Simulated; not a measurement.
Values are calculated unless marked as measured or tabulated.
The polonium ion Po+, 83 electrons, occupied as [Hg] 6p3. Level of theory: Dirac Kohn-Sham, exchange-only PBE, spin-unpolarised, spherical densities, finite nucleus; open shells fill j = l - 1/2 first; Fermi nuclear charge, rms radius 5.5628 fm (a radial shooting solver on a logarithmic mesh with Libxc functionals).

Radial electron density D(r) = 4 pi r^2 rho(r):

```
   r/bohr * D(r) (the largest magnitude, 158, reaches the edge; | marks zero)
 0.002371 |               *
 0.003213 |                     *
 0.004389 |                            *
 0.005949 |                                    *
 0.008062 |                                         *
  0.01093 |                                          *
  0.01493 |                                        *
  0.02023 |                                     *
  0.02742 |                                         *
  0.03716 |                                                  *
  0.05076 |                                                      *
   0.0688 |                                              *
  0.09324 |                                            *
   0.1264 |                                                   *
   0.1726 |                                           *
    0.234 |                             *
   0.3171 |                                  *
   0.4297 |                            *
   0.5871 |             *
   0.7957 |         *
    1.078 |      *
    1.461 |  *
    1.997 | *
    2.706 |*
    3.667 *
     4.97 *
     6.79 *
    9.202 *
```

D(r) has 4 maxima, at r = 0.0103, 0.0480, 0.133, 0.338 bohr, and minima at 0.0206, 0.0847, 0.242 bohr, inside which lie 2.04, 10.97, 30.15 electrons.

Timing: the calculation behind this needed 0.21 s on one thread (processor not recorded).
